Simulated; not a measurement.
Values are calculated unless marked as measured or tabulated.
Charge is removed step by step from the 7s level of the seaborgium ion Sg+, starting from [Rn] 5f14 6d3 7s2. Code: a radial shooting solver on a logarithmic mesh with Libxc functionals. Model: non-relativistic Kohn-Sham, PBE, spin-unpolarised, spherical densities, point nucleus; relativity is left out, which matters for an element this heavy.

removed (e)  E - E(0) (eV)  eigenvalue (eV)  E minus straight line (eV)
0                    0.000          -10.923                       0.000
0.25                 2.921          -12.446                      -0.583
0.5                  6.225          -13.997                      -0.782
0.75                 9.921          -15.574                      -0.590
1                   14.015          -17.176                       0.000

Removing the whole electron costs 14.015 eV by Delta-SCF, against 10.923 eV from minus the eigenvalue at the starting occupation. Slater's transition state (half an electron removed) gives 13.997 eV. Integrating minus the eigenvalue over the occupation (Janak's theorem) gives 14.015 eV. The mean slope of the eigenvalue, de/dn, is 6.25 eV per electron. Ionisation energy of Sg+ in the NIST Atomic Spectra Database: 17.1 eV (semi-empirical).

Beside tabulated values, note that spin-unpolarised runs miss the spin-polarisation part of the exchange energy of open shells.

Time and hardware: 5 timed runs behind this needed 0.15 to 0.16 s of wall time each (median 0.15 s), on one thread (processor not recorded).
